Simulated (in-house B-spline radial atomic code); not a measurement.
Checks on a self-consistent run for Es VI (Es5+), [Ar] 3d10 4s2 (4p1/2)2 (4p3/2)3 4d10 4f14 5s1 5p6 5d10 5f10 6s2 6p6. Level of theory: Dirac-Hartree-Fock, average of the jj configuration, Fermi nucleus of rms radius 5.85048 fm; calculated with a B-spline radial code for spherical atoms.

```
orbital       q       ε (Eh)     <1/r>         <r²>  small-component weight
  1s1/2       2  -5130.00062   140.531  0.000211465                 0.15143
  2s1/2       2   -996.73120   36.1726   0.00307284                0.036262
  2p1/2       2   -963.03886   36.1525   0.00208237                0.036466
  2p3/2       4   -758.78614   24.8139   0.00323627                0.029832
  3s1/2       2   -263.62043   13.0438    0.0199257                0.012591
  3p1/2       2   -248.23687   12.9548    0.0177706                0.012565
  3p3/2       4   -199.77276   9.94625    0.0238111                 0.01061
  3d3/2       4   -175.97632   9.83846    0.0177081                0.010485
  3d5/2       6   -166.64756    9.2816    0.0192815                 0.01002
  4s1/2       2    -74.12162   5.59475    0.0907276               0.0046946
  4p1/2       2    -67.15840   5.49309    0.0894685               0.0046074
  4p3/2       3    -53.88102   4.48365     0.115132               0.0038961
  4d3/2       4    -42.58862   4.31737     0.111208                0.003686
  4d5/2       6    -40.07743   4.12179     0.118818               0.0035147
  4f5/2       6    -25.36113    3.8725      0.10743               0.0031511
  4f7/2       8    -24.66850   3.80023     0.110879               0.0030815
  5s1/2       1    -19.86529   2.52419     0.374689               0.0015988
  5p1/2       2    -16.65385   2.42341     0.395628               0.0015098
  5p3/2       4    -13.16554   2.06234     0.501584               0.0012762
  5d3/2       4     -8.67993   1.84106      0.60024               0.0010479
  5d5/2       6     -8.13113   1.76339       0.6432              0.00098624
  5f5/2  4.2857     -3.04604   1.35885      1.07418              0.00062097
  5f7/2  5.7143     -2.95692    1.3279      1.12175              0.00059733
  6s1/2       2     -4.88692   1.10605      1.69204              0.00043764
  6p1/2       2     -3.82823   1.00812      1.97449               0.0003695
  6p3/2       4     -3.12830  0.851043      2.59759              0.00028284
```

Electron-electron repulsion V_ee = 11686.9366 hartree.

(1) What total energy follows from the eigenvalues?

(2) Does the Dirac virial theorem hold?

(3) What diamagnetic shielding (Lamb formula) and susceptibility (Langevin formula) do the radii give?

Answers

(1) The eigenvalues count the repulsion twice, so E = Σqε - V_ee = -22195.055 - 11686.937 = -33881.992 hartree; the run printed -33881.992.

(2) For a point nucleus E = -2c²Σq·w, with w the small-component weight. Here Σq·w = 0.90079 and c = 137.0360, so the ratio E/(-2c²Σq·w) is 1.001490; the finite nucleus accounts for the departure from 1.

(3) σ = (α²/3)Σq<1/r> = 897.667/(3·137.036²) = 15934 ppm, and χ = -0.79199×10⁻⁶·Σq<r²> = -33.22×10⁻⁶ cm³/mol with Σq<r²> = 41.945 bohr². Both are non-relativistic formulas without the paramagnetism of open shells; for so heavy an element the full relativistic shielding is larger by tens of per cent and can be twice as large.

The run behind this took 1.6 s (wall time) on one thread (processor not recorded).
